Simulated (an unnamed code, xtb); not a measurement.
## Isomers of C4H5BrCl2 in order of energy

7 gas-phase structures of C4H5BrCl2, from a drawn sample of its isomers (lower ones may exist). Each was relaxed with GFN2-xTB; where two conformers were screened, the lower at r2SCAN-D4/def2-SVP//GFN2-xTB is listed:

A. `ClC(Cl)C1(Br)CC1`, a singlet
B. `C/C=C(\Cl)[C@H](Cl)Br`, a singlet
C. `C/C(Br)=C(/Cl)CCl`, a singlet
D. `Cl/C=C(/CCl)CBr`, a singlet
E. `ClC(Cl)(Br)C1CC1`, a singlet
F. `Cl[C@@H]1C[C@]1(Cl)CBr`, a singlet
G. `C/C(Br)=C(\Cl)CCl`, a singlet

Make a reasoned guess at their ranking by r2SCAN-D4/def2-SVP//GFN2-xTB single-point energy.

Calculated order at r2SCAN-D4/def2-SVP//GFN2-xTB: G (0.000), D (0.012), C (0.099), B (0.120), F (0.310), A (0.383), E (0.498) eV. Less than 1 kcal/mol parts G and D; C and B, so the order within those pairs means little.

Energies above the lowest of each column, in eV; the last columns are at r2SCAN-D4/def2-SVP geometries and were run for some of them only (a dash: not run or not comparable):

```
structure  GFN2-xTB  HF/STO-3G  r2SCAN-D4/def2-SVP//GFN2-xTB  r2SCAN-D4/def2-SVP  CCSD(T)/def2-SVP + ΔMP2/def2-TZVPP
        G     0.000      0.000                         0.000               0.000                               0.023
        D     0.124      0.171                         0.012               0.002                               0.000
        C     0.065      0.105                         0.099               0.076                               0.090
        B     0.234      0.318                         0.120               0.114                               0.163
        F     0.127      0.155                         0.310               0.316                               0.450
        A     0.249      0.334                         0.383                   –                                   –
        E     0.303      0.539                         0.498                   –                                   –
```

CCSD(T)/def2-SVP + ΔMP2/def2-TZVPP has D and G within 1 kcal/mol of each other at the bottom, and every level picks one of them. CCSD(T)/def2-SVP + ΔMP2/def2-TZVPP orders those it was run on as D (0.000), G (0.023), C (0.090), B (0.163), F (0.450) eV. Less than 1 kcal/mol parts D and G, so the order within that pair means little. Some further structures that were screened fall inside this span and aren't listed. Flexible structures stand in one conformer each, not always the lowest. Frequencies (GFN2-xTB) were run for B, C, D, F, G alone. ΔMP2 is the change of the MP2 energy from the smaller to the larger basis.

Over these structures GFN2-xTB departs from r2SCAN-D4/def2-SVP//GFN2-xTB by 0.107 eV on average once a common shift is removed. The r2SCAN-D4/def2-SVP//GFN2-xTB energy: about 2.4 s on a shared host (unnamed code, xtb 6.7.1).

Hardware for the timed runs behind this: 4 threads of Arm Neoverse V2. The machines were shared, and the unnamed code was a development build.
